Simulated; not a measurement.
Te4+, 48 electrons, occupied as [Kr] 4d8 5s2 5d2 (not the ground configuration). All-electron calculation, scalar-relativistic Kohn-Sham, r2SCAN, spin-polarised, spherical densities, finite nucleus; open shells are filled with parallel spins first (spin-orbit coupling, left out, can overturn this in heavy ions); meta-GGA in the generalised Kohn-Sham scheme; Fermi nuclear charge, rms radius 4.7423 fm. Program: a radial shooting solver on a logarithmic mesh with Libxc functionals.

Local quantities along the radius. ELF = 1/(1 + alpha^2) is the electron localisation function; alpha = (tau - tau_W)/tau_unif compares the Pauli kinetic energy density with that of the uniform gas (summed over spins); -r V(r) is the screened charge that the Kohn-Sham potential of spin up presents (atomic units); 4 pi r^2 rho is in e/bohr. tau is taken from the large components.

| r (bohr) | ELF | alpha | -r V(r) | 4 pi r^2 rho |
|---|---|---|---|---|
| 0.001983 | 0.999 | 0.02448 | 51.53 | 5.822 |
| 0.002624 | 0.999 | 0.02626 | 51.36 | 9.142 |
| 0.0035 | 0.999 | 0.02943 | 51.13 | 14.22 |
| 0.004668 | 0.999 | 0.03474 | 50.83 | 21.45 |
| 0.006225 | 0.998 | 0.04375 | 50.42 | 31.08 |
| 0.008303 | 0.996 | 0.05982 | 49.90 | 42.69 |
| 0.01099 | 0.992 | 0.08953 | 49.23 | 54.37 |
| 0.01465 | 0.977 | 0.1536 | 48.36 | 63.88 |
| 0.01954 | 0.916 | 0.3031 | 47.27 | 67.48 |
| 0.02607 | 0.697 | 0.6586 | 45.84 | 64.20 |
| 0.03477 | 0.384 | 1.266 | 44.00 | 58.99 |
| 0.046 | 0.335 | 1.408 | 42.03 | 61.23 |
| 0.06135 | 0.567 | 0.8739 | 39.64 | 74.74 |
| 0.08183 | 0.749 | 0.5785 | 36.78 | 86.68 |
| 0.1091 | 0.659 | 0.7197 | 33.47 | 79.44 |
| 0.1456 | 0.347 | 1.371 | 29.74 | 62.86 |
| 0.1926 | 0.431 | 1.149 | 26.07 | 64.36 |
| 0.2569 | 0.735 | 0.6010 | 22.30 | 72.40 |
| 0.3426 | 0.694 | 0.6645 | 18.53 | 52.60 |
| 0.457 | 0.218 | 1.894 | 14.92 | 26.10 |
| 0.6095 | 0.479 | 1.042 | 12.18 | 24.12 |
| 0.8129 | 0.765 | 0.5537 | 9.625 | 23.93 |
| 1.076 | 0.561 | 0.8852 | 7.654 | 13.21 |
| 1.435 | 0.207 | 1.959 | 6.203 | 5.170 |
| 1.913 | 0.270 | 1.646 | 5.570 | 2.732 |
| 2.552 | 0.294 | 1.550 | 5.128 | 1.499 |
| 3.404 | 0.133 | 2.553 | 4.647 | 0.5125 |
| 4.504 | 0.020 | 6.998 | 4.387 | 0.08237 |
| 6.007 | 0.001 | 43.74 | 4.148 | 0.003880 |

On this mesh the ELF has minima near r = 0.040, 0.17, 0.46, 1.7 bohr, which separate the shells, and maxima near 0.0011 (1.00), 0.082 (0.75), 0.30 (0.77), 0.81 (0.77), 2.2 (0.32).

The calculation behind this needed 0.3 s of wall time on one thread (processor not recorded).
